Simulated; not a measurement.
## Molecular dynamics of CH9NOSi

Input:

```yaml
crystal:
  periodic: [false, false, false]
  atoms:
    - { symbol: Si, position_ang: [0.265564, 0.85797, 0.01596] }
    - { symbol: "N", position_ang: [-1.072324, -0.276064, 0.854136] }
    - { symbol: H, position_ang: [1.602961, 0.718927, 0.657986] }
    - { symbol: H, position_ang: [-0.104544, 1.105495, -1.418142] }
    - { symbol: O, position_ang: [-0.13088, 2.368652, 0.735719] }
    - { symbol: H, position_ang: [-0.460719, -1.015448, 0.174201] }
    - { symbol: C, position_ang: [0.768265, -1.321978, -0.787603] }
    - { symbol: H, position_ang: [-2.0657, -0.08834, 0.651195] }
    - { symbol: H, position_ang: [-0.957465, -0.407315, 1.870092] }
    - { symbol: H, position_ang: [-0.836543, 2.873875, 0.2918] }
    - { symbol: H, position_ang: [1.319842, -2.030052, -0.126454] }
    - { symbol: H, position_ang: [1.537547, -0.855906, -1.441555] }
    - { symbol: H, position_ang: [0.133798, -1.929713, -1.477434] }
basis:
  gaussian: { orbitals: def2-SVP }
hamiltonian:
  xc: blyp
md:
  timestep: 0.5
  n_steps: 200
  ensemble: nve
  temperature: 100.0
  initial_velocities: maxwell_boltzmann
  seed: 2523
```

Launched with:

```bash
$ dft run input.yaml --threads 2 --pin off --max-ram 3072MiB --backend cpu --events-out ev --progress --plain --runs-dir out
```

It starts at the highest image of a converged band. Of that band: Neighbouring images differ by up to 2.6 eV, so the band resolves the path poorly. A vibrational analysis at the climbing image gives one clearly imaginary mode, 1059i cm⁻¹: a first-order saddle point.

Output, in part (one step line in 4, the closing report, with atoms numbered from 0):

```
md step     0: t =     0.00 fs  T =   100.0 K  F+E_penalty+E_count = -12589.26283476 eV  E_kin = 0.142186 eV  conserved = -12589.12064876 eV  (30 SCF iters)
md step     4: t =     2.00 fs  T =    61.2 K  F+E_penalty+E_count = -12589.20667950 eV  E_kin = 0.087070 eV  conserved = -12589.11960994 eV  (32 SCF iters)
md step     8: t =     4.00 fs  T =    57.4 K  F+E_penalty+E_count = -12589.20155361 eV  E_kin = 0.081589 eV  conserved = -12589.11996446 eV  (32 SCF iters)
md step    12: t =     6.00 fs  T =    58.0 K  F+E_penalty+E_count = -12589.20267496 eV  E_kin = 0.082525 eV  conserved = -12589.12014952 eV  (32 SCF iters)
md step    16: t =     8.00 fs  T =    40.8 K  F+E_penalty+E_count = -12589.17762232 eV  E_kin = 0.057951 eV  conserved = -12589.11967120 eV  (32 SCF iters)
md step    20: t =    10.00 fs  T =    56.3 K  F+E_penalty+E_count = -12589.20015998 eV  E_kin = 0.080012 eV  conserved = -12589.12014832 eV  (32 SCF iters)
md step    24: t =    12.00 fs  T =    52.2 K  F+E_penalty+E_count = -12589.19407546 eV  E_kin = 0.074194 eV  conserved = -12589.11988133 eV  (31 SCF iters)
md step    28: t =    14.00 fs  T =    57.3 K  F+E_penalty+E_count = -12589.20134883 eV  E_kin = 0.081438 eV  conserved = -12589.11991100 eV  (31 SCF iters)
md step    32: t =    16.00 fs  T =    72.1 K  F+E_penalty+E_count = -12589.22248649 eV  E_kin = 0.102474 eV  conserved = -12589.12001250 eV  (32 SCF iters)
md step    36: t =    18.00 fs  T =    82.0 K  F+E_penalty+E_count = -12589.23661128 eV  E_kin = 0.116524 eV  conserved = -12589.12008710 eV  (32 SCF iters)
md step    40: t =    20.00 fs  T =    81.7 K  F+E_penalty+E_count = -12589.23586576 eV  E_kin = 0.116235 eV  conserved = -12589.11963067 eV  (32 SCF iters)
md step    44: t =    22.00 fs  T =   133.6 K  F+E_penalty+E_count = -12589.30944363 eV  E_kin = 0.189946 eV  conserved = -12589.11949746 eV  (32 SCF iters)
md step    48: t =    24.00 fs  T =   266.9 K  F+E_penalty+E_count = -12589.49925390 eV  E_kin = 0.379561 eV  conserved = -12589.11969254 eV  (31 SCF iters)
md step    52: t =    26.00 fs  T =   432.7 K  F+E_penalty+E_count = -12589.73831296 eV  E_kin = 0.615282 eV  conserved = -12589.12303073 eV  (31 SCF iters)
md step    56: t =    28.00 fs  T =   339.9 K  F+E_penalty+E_count = -12589.60104744 eV  E_kin = 0.483264 eV  conserved = -12589.11778357 eV  (31 SCF iters)
md step    60: t =    30.00 fs  T =   645.7 K  F+E_penalty+E_count = -12590.04332968 eV  E_kin = 0.918070 eV  conserved = -12589.12526004 eV  (29 SCF iters)
md step    64: t =    32.00 fs  T =   725.2 K  F+E_penalty+E_count = -12590.15236014 eV  E_kin = 1.031112 eV  conserved = -12589.12124824 eV  (31 SCF iters)
md step    68: t =    34.00 fs  T =   673.7 K  F+E_penalty+E_count = -12590.07683671 eV  E_kin = 0.957901 eV  conserved = -12589.11893587 eV  (30 SCF iters)
md step    72: t =    36.00 fs  T =   908.5 K  F+E_penalty+E_count = -12590.41194239 eV  E_kin = 1.291783 eV  conserved = -12589.12015982 eV  (30 SCF iters)
md step    76: t =    38.00 fs  T =  1159.8 K  F+E_penalty+E_count = -12590.77534316 eV  E_kin = 1.649136 eV  conserved = -12589.12620722 eV  (28 SCF iters)
md step    80: t =    40.00 fs  T =  1049.8 K  F+E_penalty+E_count = -12590.60898325 eV  E_kin = 1.492608 eV  conserved = -12589.11637504 eV  (29 SCF iters)
md step    84: t =    42.00 fs  T =  1356.8 K  F+E_penalty+E_count = -12591.05391840 eV  E_kin = 1.929120 eV  conserved = -12589.12479883 eV  (31 SCF iters)
md step    88: t =    44.00 fs  T =  1284.7 K  F+E_penalty+E_count = -12590.94698430 eV  E_kin = 1.826732 eV  conserved = -12589.12025270 eV  (31 SCF iters)
md step    92: t =    46.00 fs  T =  1271.9 K  F+E_penalty+E_count = -12590.92709812 eV  E_kin = 1.808448 eV  conserved = -12589.11865026 eV  (31 SCF iters)
md step    96: t =    48.00 fs  T =  1545.3 K  F+E_penalty+E_count = -12591.32028283 eV  E_kin = 2.197239 eV  conserved = -12589.12304363 eV  (29 SCF iters)
md step   100: t =    50.00 fs  T =  1488.7 K  F+E_penalty+E_count = -12591.23908994 eV  E_kin = 2.116745 eV  conserved = -12589.12234456 eV  (29 SCF iters)
md step   104: t =    52.00 fs  T =  1505.0 K  F+E_penalty+E_count = -12591.26160031 eV  E_kin = 2.139854 eV  conserved = -12589.12174619 eV  (29 SCF iters)
md step   108: t =    54.00 fs  T =  1660.8 K  F+E_penalty+E_count = -12591.48473704 eV  E_kin = 2.361461 eV  conserved = -12589.12327587 eV  (29 SCF iters)
md step   112: t =    56.00 fs  T =  1467.0 K  F+E_penalty+E_count = -12591.20469261 eV  E_kin = 2.085917 eV  conserved = -12589.11877571 eV  (30 SCF iters)
md step   116: t =    58.00 fs  T =  1538.0 K  F+E_penalty+E_count = -12591.30639170 eV  E_kin = 2.186752 eV  conserved = -12589.11963956 eV  (30 SCF iters)
md step   120: t =    60.00 fs  T =  1751.0 K  F+E_penalty+E_count = -12591.61410534 eV  E_kin = 2.489667 eV  conserved = -12589.12443817 eV  (30 SCF iters)
md step   124: t =    62.00 fs  T =  1573.9 K  F+E_penalty+E_count = -12591.35565542 eV  E_kin = 2.237900 eV  conserved = -12589.11775493 eV  (30 SCF iters)
md step   128: t =    64.00 fs  T =  1724.6 K  F+E_penalty+E_count = -12591.57634617 eV  E_kin = 2.452127 eV  conserved = -12589.12421952 eV  (29 SCF iters)
md step   132: t =    66.00 fs  T =  1703.5 K  F+E_penalty+E_count = -12591.54365290 eV  E_kin = 2.422174 eV  conserved = -12589.12147882 eV  (31 SCF iters)
md step   136: t =    68.00 fs  T =  1536.1 K  F+E_penalty+E_count = -12591.30301135 eV  E_kin = 2.184048 eV  conserved = -12589.11896296 eV  (31 SCF iters)
md step   140: t =    70.00 fs  T =  1634.8 K  F+E_penalty+E_count = -12591.44477203 eV  E_kin = 2.324409 eV  conserved = -12589.12036343 eV  (30 SCF iters)
md step   144: t =    72.00 fs  T =  1727.3 K  F+E_penalty+E_count = -12591.58167432 eV  E_kin = 2.456039 eV  conserved = -12589.12563491 eV  (30 SCF iters)
md step   148: t =    74.00 fs  T =  1489.9 K  F+E_penalty+E_count = -12591.23450699 eV  E_kin = 2.118487 eV  conserved = -12589.11601972 eV  (31 SCF iters)
md step   152: t =    76.00 fs  T =  1747.4 K  F+E_penalty+E_count = -12591.60975933 eV  E_kin = 2.484614 eV  conserved = -12589.12514528 eV  (30 SCF iters)
md step   156: t =    78.00 fs  T =  1637.6 K  F+E_penalty+E_count = -12591.44833098 eV  E_kin = 2.328381 eV  conserved = -12589.11994976 eV  (30 SCF iters)
md step   160: t =    80.00 fs  T =  1594.1 K  F+E_penalty+E_count = -12591.38607185 eV  E_kin = 2.266645 eV  conserved = -12589.11942667 eV  (31 SCF iters)
md step   164: t =    82.00 fs  T =  1757.8 K  F+E_penalty+E_count = -12591.62165793 eV  E_kin = 2.499302 eV  conserved = -12589.12235547 eV  (30 SCF iters)
md step   168: t =    84.00 fs  T =  1688.3 K  F+E_penalty+E_count = -12591.52297021 eV  E_kin = 2.400548 eV  conserved = -12589.12242253 eV  (31 SCF iters)
md step   172: t =    86.00 fs  T =  1609.1 K  F+E_penalty+E_count = -12591.40889603 eV  E_kin = 2.287864 eV  conserved = -12589.12103187 eV  (29 SCF iters)
md step   176: t =    88.00 fs  T =  1652.9 K  F+E_penalty+E_count = -12591.47253559 eV  E_kin = 2.350137 eV  conserved = -12589.12239859 eV  (29 SCF iters)
md step   180: t =    90.00 fs  T =  1483.1 K  F+E_penalty+E_count = -12591.22881797 eV  E_kin = 2.108748 eV  conserved = -12589.12007040 eV  (31 SCF iters)
md step   184: t =    92.00 fs  T =  1452.6 K  F+E_penalty+E_count = -12591.18469055 eV  E_kin = 2.065365 eV  conserved = -12589.11932601 eV  (29 SCF iters)
md step   188: t =    94.00 fs  T =  1613.1 K  F+E_penalty+E_count = -12591.41707201 eV  E_kin = 2.293587 eV  conserved = -12589.12348500 eV  (30 SCF iters)
md step   192: t =    96.00 fs  T =  1502.0 K  F+E_penalty+E_count = -12591.25493789 eV  E_kin = 2.135665 eV  conserved = -12589.11927270 eV  (29 SCF iters)
md step   196: t =    98.00 fs  T =  1604.5 K  F+E_penalty+E_count = -12591.40479878 eV  E_kin = 2.281370 eV  conserved = -12589.12342858 eV  (30 SCF iters)
md step   200: t =   100.00 fs  T =  1643.2 K  F+E_penalty+E_count = -12591.45777050 eV  E_kin = 2.336384 eV  conserved = -12589.12138670 eV  (28 SCF iters)
Total energy: -12591.45819668 eV, -462.7275539310 hartree
Atom 0 at    -0.129633     1.318483     0.580770 Å, force     0.404809    -0.481502    -0.340582 eV/Å
Atom 1 at    -1.465934     0.408628     1.278178 Å, force     0.195255    -0.140545    -0.136430 eV/Å
Atom 2 at     1.144274     0.918119     1.310276 Å, force    -0.184984     0.103548    -0.377311 eV/Å
Atom 3 at    -0.225973     0.926834    -0.882634 Å, force     0.275942     0.013854     0.175772 eV/Å
Atom 4 at    -0.098601     2.993024     0.642836 Å, force    -0.887106     0.517007     0.484512 eV/Å
Atom 5 at     1.277713    -4.421313    -1.767181 Å, force     0.818923     1.629013    -0.672303 eV/Å
Atom 6 at     1.780543    -3.422591    -2.147642 Å, force    -1.207557    -1.652274     2.104837 eV/Å
Atom 7 at    -1.823632    -0.249669     0.558777 Å, force    -0.051428     0.218090     0.555874 eV/Å
Atom 8 at    -1.197769    -0.114642     2.128354 Å, force    -0.340489     0.114202    -0.206463 eV/Å
Atom 9 at    -0.966382     3.460354     0.735546 Å, force     0.587461    -0.343189    -0.154788 eV/Å
Atom 10 at     2.765718    -3.618691    -2.491007 Å, force     1.767190    -0.519077    -0.008915 eV/Å
Atom 11 at     1.788488    -2.671969    -1.320416 Å, force    -0.077902    -0.172098    -0.413717 eV/Å
Atom 12 at     1.312992    -3.082536    -3.039209 Å, force    -1.300115     0.712971    -1.010487 eV/Å
Dipole moment:    -0.280871    -0.215762     0.075324 e Å
```

The run went to its last step. The conserved energy stayed within 0.44 meV per atom of its start (net change -0.057 meV per atom), so the integration is sound. The kinetic energy rose, since the run started high on the potential surface and went downhill. It ends in pieces (CH4 + H5NOSi), so much of that is their flight and rotation, not heat. A run of 0.1 ps of so small a system gives no equilibrium averages. The orbitals stay closed-shell, which can raise the energy where a bond breaks towards radicals; this wasn't checked here.

Between its relaxed ends the band would form Si1–C7, N2–H6 and break Si1–N2, H6–C7. These pairs go: Si1–C7 2.38 → 5.79 Å, N2–H6 1.18 → 6.33 Å, Si1–N2 1.94 → 1.76 Å, H6–C7 1.59 → 1.18 Å. In the last frame they stand as before the step (other bonds may differ from the relaxed reactants and products). It ends as CH4 + H5NOSi. Pairs count as bonded within 1.25 times the sum of covalent radii (0.12 Å more for H–H).

Last frame:

```xyz
13
Properties=species:S:1:pos:R:3
Si -0.130 1.319 0.581
N -1.466 0.409 1.278
H 1.144 0.918 1.310
H -0.226 0.927 -0.883
O -0.099 2.993 0.643
H 1.278 -4.421 -1.767
C 1.780 -3.423 -2.148
H -1.824 -0.250 0.559
H -1.198 -0.115 2.128
H -0.966 3.460 0.736
H 2.766 -3.619 -2.491
H 1.788 -2.672 -1.320
H 1.313 -3.083 -3.039
```

Time of the run: 3.8 min on 2 threads of Intel(R) Xeon(R) Platinum 8488C (Sapphire Rapids), on a shared host, peak memory 0.16 GiB.
